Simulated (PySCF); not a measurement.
How do the members of this family differ from one of them?

PySCF, CAM-B3LYP/def2-SVPD, density fitting, gas phase; each molecule at its own GFN2-xTB geometry, one conformer. Singlet excitations by full TDDFT with frozen cores and triplets by Tamm–Dancoff TDDFT. 

Torsions of the conformers computed, which needn't be the lowest (atom-mapped SMILES):
- `[P:1]#[C:2][CH2:3][c:4]1[cH:5][cH:6][cH:7][cH:8][cH:9]1`: C2–C3–C4–C5 -89°
- `[N:1]#[C:2][CH2:3][CH2:4][C:5]#[P:6]`: C2–C3–C4–C5 180°
- `[CH3:1][O:2][CH2:3][C:4]#[P:5]`: C1–O2–C3–C4 65°

The conformers of `P#CC1=CCCC1` aren't listed.

Reference: `P#CCc1ccccc1`, with HOMO energy -8.28 eV, LUMO energy 0.01 eV, lowest singlet excitation 4.22 eV, lowest triplet excitation 3.26 eV and mean polarisability 113.6 au.

Changes against it:

| molecule | change | Δ HOMO energy (eV) | Δ LUMO energy (eV) | Δ lowest singlet excitation (eV) | Δ lowest triplet excitation (eV) | Δ mean polarisability (au) |
| --- | --- | --- | --- | --- | --- | --- |
| N#CCCC#P | benzyl replaced by C2H4CN | -0.91 | -0.39 | +0.04 | +0.04 | -38.7 |
| COCC#P | benzyl replaced by CH2OCH3 | -0.60 | -0.37 | -0.15 | -0.01 | -48.5 |
| P#CC1=CCCC1 | benzyl replaced by cyclopentenyl | +0.65 | -0.68 | -0.44 | -0.86 | -13.9 |
| P#Cc1cccs1 | benzyl replaced by 2-thienyl | +0.72 | -1.08 | -0.73 | -0.95 | -4.6 |

Rows whose labels were lost:

| row | Δ HOMO energy (eV) | Δ LUMO energy (eV) | Δ lowest singlet excitation (eV) | Δ lowest triplet excitation (eV) | Δ mean polarisability (au) |
| --- | --- | --- | --- | --- | --- |
| P | +0.23 | -0.79 | -1.04 | -0.81 | -30.4 |
| Q | +0.70 | -0.78 | -0.36 | -0.65 | +13.9 |

Task: Which row belongs to which of `Cc1ccc(C#P)cc1` (benzyl replaced by p-tolyl) and `CC#CC#P` (benzyl replaced by propynyl)?

Result: P = `CC#CC#P` and Q = `Cc1ccc(C#P)cc1`. P and Q are told apart most clearly by the mean polarisability (-30.4 against +13.9 au).

Task: Which row has the smallest HOMO–LUMO gap and which the largest, and does the HOMO or the LUMO shift more there?

Result: Smallest, counted from the reference: `P#Cc1cccs1`, -1.80 eV (HOMO +0.72, LUMO -1.08), the larger shift being that of the LUMO. Largest: `N#CCCC#P`, +0.52 eV (HOMO -0.91, LUMO -0.39), the larger shift being that of the HOMO.

Timing: 7 timed runs behind this (TDDFT CAM-B3LYP/def2-SVPD; inputs of 8 to 16 atoms) took 9.1 s to 2.4 min of wall time each (median 32 s), on one thread of various Arm Neoverse and Intel Xeon processors (where recorded). Some hosts were shared with other jobs.
